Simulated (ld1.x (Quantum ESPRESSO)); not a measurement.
Np (Z = 93) PAW: all-electron and pseudo phase curves

ld1.x (Quantum ESPRESSO) 7.5 input, shortened:

```
&input
   title='Np', zed=93., rel=1, dft='PBE', iswitch=3,
   config='[Rn] 5f4 6d1 7s0 7p0'
 /
 &inputp
   pseudotype=3, lpaw=.true., tm=.true., lloc=-2, rcloc=3.25,
   nlcc=.true., new_core_ps=.true.,
   which_augfun='BESSEL', rmatch_augfun=1.55
 /
8
7S  1  0   0.00   0.00  2.60  3.20  0.0
7S  1  0   0.00  -0.75  2.60  3.20  0.0
6P  2  1   6.00   0.00  3.05  3.35  0.0
7P  3  1   0.00   0.00  3.05  3.35  0.0
6D  3  2   1.00   0.00  2.70  3.00  0.0
6D  3  2   0.00   2.20  2.70  3.00  0.0
5F  4  3   4.00   0.00  1.60  2.00  0.0
5F  4  3   0.00   0.65  1.60  2.00  0.0
 &test
   configts(1)='5f4 6p6 6d1 7s0 7p0'
 /
```

The phase is arctan(r·u′/u) with u = r·R(r), unwrapped; energies in Ry, scanned from -5 to 5 Ry. A pole is an energy at which the radial function vanishes at the test radius. The pseudo phase is shifted by a multiple of π to meet the all-electron one at the reference energy, and phase errors are pseudo minus all-electron; the curves can meet again beyond the range given. Levels narrower than the energy grid can be missing from the lists of poles. n/a: not evaluated, since a narrow level or a reset projector energy made the automatic matching unsafe.

```tsv
channel	radius (bohr)	reference energy (Ry)	poles, all-electron	poles, pseudo	unbroken range about the reference energy with phases within 0.05 rad	phase error 1 Ry above the reference energy (rad)
s	3.66	-1.11	-0.07, 4.95	-0.08, 0.62, 4.34	n/a	n/a
p	3.66	-0.75	-2.69, 1.13	-2.69, 1.22	below 2.6	+0.007
d	3.66	-1.05	-0.69, 3.03	-0.69, 3.04	the whole range	+0.001
f	3.66	-1.29	-1.26, 1.53	-1.26, 1.54	below 2.9	+0.002
```

Phases in the d channel:

```csv
E (Ry),all-electron,pseudo
-5.00,1.434,1.434
-4.74,1.429,1.429
-4.48,1.424,1.424
-4.22,1.418,1.418
-3.96,1.411,1.411
-3.70,1.403,1.404
-3.44,1.394,1.395
-3.18,1.383,1.383
-2.92,1.370,1.370
-2.66,1.353,1.353
-2.40,1.330,1.331
-2.14,1.298,1.298
-1.88,1.246,1.246
-1.62,1.141,1.142
-1.36,0.807,0.807
-1.10,-0.838,-0.838
-0.84,-1.466,-1.466
-0.58,-1.623,-1.623
-0.32,-1.711,-1.711
-0.06,-1.790,-1.789
0.20,-1.888,-1.887
0.46,-2.053,-2.050
0.72,-2.437,-2.430
0.98,-3.388,-3.377
1.24,-4.120,-4.117
1.50,-4.387,-4.386
1.76,-4.510,-4.510
2.02,-4.580,-4.580
2.28,-4.628,-4.628
2.54,-4.663,-4.663
2.80,-4.691,-4.691
3.06,-4.715,-4.715
3.32,-4.737,-4.737
3.58,-4.759,-4.758
3.84,-4.781,-4.780
4.10,-4.807,-4.804
4.36,-4.837,-4.833
4.62,-4.878,-4.870
4.88,-4.938,-4.924
```

The run behind this took 1.6 s (wall time) on one thread (processor not recorded).
